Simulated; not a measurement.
Reactions of `C=CCCCC`.

Program: an electronic-structure code. Geometries: PBE0-D4/def2-TZVP. ΔE: electronic, gas phase. CBS: MP2 limit from def2 TZ/QZ plus the TZ coupled-cluster correction, frozen cores. This one scheme is used for every species. DFT in def2-TZVPP. Elements past krypton have def2 core potentials. For Ga, I, Se, Sn outer-core shells are correlated without core-valence functions, which leaves a few kJ/mol of doubt a bond. Scalar relativity is left out up to krypton. One conformer a species, not always the lowest.

```json
{"reaction": "`C=CCCCC` + `[SiH3]S` → `C=CCS[SiH3]` + `CCC`", "CCSD(T)/CBS(def2) (kcal/mol)": "1.4"}
{"reaction": "`C=CCCCC` + `CCCCC` → `C=CCCCCCCCC` + CH₄", "CCSD(T)/CBS(def2) (kcal/mol)": "0.8"}
{"reaction": "`C=CCCCC` + `[SeH][SnH3]` → `C[Se][SnH3]` + `C=CCCC`", "CCSD(T)/CBS(def2) (kcal/mol)": "1.8"}
{"reaction": "`C=CCCCC` + HI → `C=CCI` + `CCC`", "CCSD(T)/CBS(def2) (kcal/mol)": "-1.0"}
{"reaction": "`C=CCCCC` + `CCCCO` → `CCCCOCCCC` + `C=C`", "CCSD(T)/CBS(def2) (kcal/mol)": "11.0"}
{"reaction": "`C=CCCCC` + H₂O → `CCCO` + `C=CC`", "CCSD(T)/CBS(def2) (kcal/mol)": "?"}
{"reaction": "`C=CCCCC` + `[OH][Zn][O][SiH3]` → `C[O][Zn][O][SiH3]` + `C=CCCC`", "CCSD(T)/CBS(def2) (kcal/mol)": "?"}
{"reaction": "`C=CCCCC` + `C=N` → `C=NCC` + `C=CCC`", "CCSD(T)/CBS(def2) (kcal/mol)": "?"}
{"reaction": "`C=CCCCC` + `CCCCS` → `CCCCSCCCC` + `C=C`", "CCSD(T)/CBS(def2) (kcal/mol)": "2.8"}
{"reaction": "`C=CCCCC` + `[NH2][GaH2]` → `CC[NH][GaH2]` + `C=CCC`", "CCSD(T)/CBS(def2) (kcal/mol)": "7.4"}
```

**Question.** Fill in the missing values. (Estimate.)

**Answer.** The program gave: `C=CCCCC` + H₂O → `CCCO` + `C=CC`: +11.5 kcal/mol; `C=CCCCC` + `[OH][Zn][O][SiH3]` → `C[O][Zn][O][SiH3]` + `C=CCCC`: +16.2 kcal/mol; `C=CCCCC` + `C=N` → `C=NCC` + `C=CCC`: +2.0 kcal/mol.

Largest T1 diagnostic: 0.016, for `[OH][Zn][O][SiH3]`.

Wall-clock times of runs on species here (2 to 30 atoms): PBE0-D4/def2-TZVPP single point (27 runs), 0.2 to 15 s each on 2 to 5 threads, plus one NVIDIA H100 GPU for 6 of the runs; PBE0-D4/def2-TZVP vibrational analysis (20 runs), 0.8 s to 5.7 min each on 2 to 4 threads, plus one NVIDIA H100 GPU for one of the runs. They ran on various AMD EPYC, Arm Neoverse and Intel Xeon processors (where recorded). Some hosts and some GPUs were shared, so the times are rough. The program was a development build.
